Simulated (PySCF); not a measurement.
**Two-component Hartree-Fock for Hs⁹⁵⁺ (hassium, charge +95)**

Start: [Ne] 3s2 3p1; 3p1/2 filled at m_j = +1/2. Calculated with PySCF 2.14 in an uncontracted even-tempered set (17 s from 46 bohr⁻², ratio 2.4; 15 p from 60 bohr⁻², ratio 2.4; 4 d from 190 bohr⁻², ratio 2.6; 4 f from 290 bohr⁻², ratio 2.6): generalised Hartree-Fock with the X2C-1e Hamiltonian and a Gaussian nucleus; one run each with spin-orbit coupling (SO) switched off, then screened by Boettger's factors.

```tsv
spinor shell	electrons	ε, spin-free (eV)	ε, screened SO (eV)	weight of nominal j (screened SO)	rms radius, screened SO (bohr)
1s1/2	2	-184940.3	-184708.3	1.000	0.0116
2s1/2	2	-45114.8	-45038.3	1.000	0.0470
2p1/2	2	-37202.9	-44112.8	1.000	0.0385
2p3/2	4	-37202.9	-35099.6	1.000	0.0500
3s1/2	2	-18044.9	-18022.3	1.000	0.116
3p1/2	1	-15847.4	-17736.8	1.000	0.108
```

| quantity | spin-free | screened SO |
| --- | --- | --- |
| E (hartree) | -28529.07975 | -28809.81264 |
| M_J | 1/2 | 1/2 |
| ⟨J²⟩ | 1.108 | 0.750 |
| ⟨L²⟩ | 2.000 | 2.160 |
| ⟨S²⟩ | 0.750 | 0.909 |

Each row is a mean over spinors that exchange with the open shell spreads, by up to 46.083 eV (2p1/2).

Breit and QED terms are absent; they matter most for the inner s and p1/2 levels.

Densities and radii are taken from the X2C orbitals without a picture-change correction, which distorts them close to the nucleus.

Without spin-orbit coupling the j labels of p, d and f shells carry no meaning; the spin-free column gives the mean over the occupied spinors of each nl shell, and its ⟨J²⟩ belongs to a mixture of degenerate components.
